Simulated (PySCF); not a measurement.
**Substituent chemical shifts**

Parent skeleton `[CH2:1]=[CH:2][CH:3]1[SiH2:4][CH:5]1[CH3:6]`; one hydrogen on atom 3 is replaced by X. Hydrogens on one atom are averaged.

Level of theory: shieldings: GIAO PBE0/pcSseg-1, GFN2-xTB geometry, in PySCF (no solvent, one conformer, non-relativistic Hamiltonian, one averaged value for each set of equivalent atoms).

Scale: 13C (186.93 ppm), 29Si (349.16 ppm), 1H (31.72 ppm) against TMS (reference shieldings calculated alike).

Parent (X = H): C1 110.3, C2 150.0, C3 24.2, Si4 -112.6, C5 18.0, C6 20.0, H(C1) 4.77, H(C2) 7.01, H(Si4) 2.74 ppm. Effects are Δδ = δ(X) − δ(H), positive for deshielding.

Question: Order these by the shift of Si4, most shielded first.
A. X = vinyl
B. X = COOH
C. X = allyl
D. X = ethynyl

Answer: A (-17.1 ppm), C (-7.2 ppm), D (+2.9 ppm), B (+22.0 ppm).

Question: Order these by the shift of C1, most shielded first.
A. X = vinyl
B. X = ethynyl
C. X = allyl
D. X = COOH

Answer: C (+3.2 ppm), B (+9.3 ppm), A (+21.3 ppm), D (+23.8 ppm).

Cost: 5 timed runs behind this (PBE0/pcSseg-1 NMR shielding; inputs of 16 to 23 atoms) took 36 to 78 s of wall time each (median 57 s), on one thread of Arm Neoverse N1 or Arm Neoverse V1. The hosts were shared with other jobs.
